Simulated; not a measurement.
The nuclear charge of neutral plutonium is varied continuously with 94 electrons held in [Rn] 5f6 7s2. Calculated with a radial shooting solver on a logarithmic mesh with Libxc functionals: Dirac Kohn-Sham, PBEsol, spin-unpolarised, spherical densities, finite nucleus; open shells are shared between the two j in proportion to 2j + 1; Fermi nuclear charge, rms radius 5.8948 fm. By the Hellmann-Feynman theorem dE/dZ = E(electron-nucleus)/Z, the electronic potential at the nucleus (averaged over a nucleus of fixed radius).

Z	E (hartree)	E(electron-nucleus)/Z (hartree)	HOMO	e(HOMO) (eV)	<r> HOMO (bohr)
94	-29662.4844	-818.137	5f7/2	-1.506	1.487
94.2	-29826.4260	-821.279	5f7/2	-3.502	1.431
94.4	-29990.9965	-824.427	5f7/2	-5.674	1.387
94.6	-30156.1972	-827.581	7s1/2	-7.601	3.719
94.8	-30322.0295	-830.743	7s1/2	-8.973	3.613
95	-30488.4950	-833.913	7s1/2	-10.405	3.516

 No converged solution with all levels bound was reached at Z = 93.8.

Run times: 7 timed runs behind this (1 unconverged or failed) lasted 0.16 to 1.6 s of wall time each (median 0.17 s), on one thread (processor not recorded).
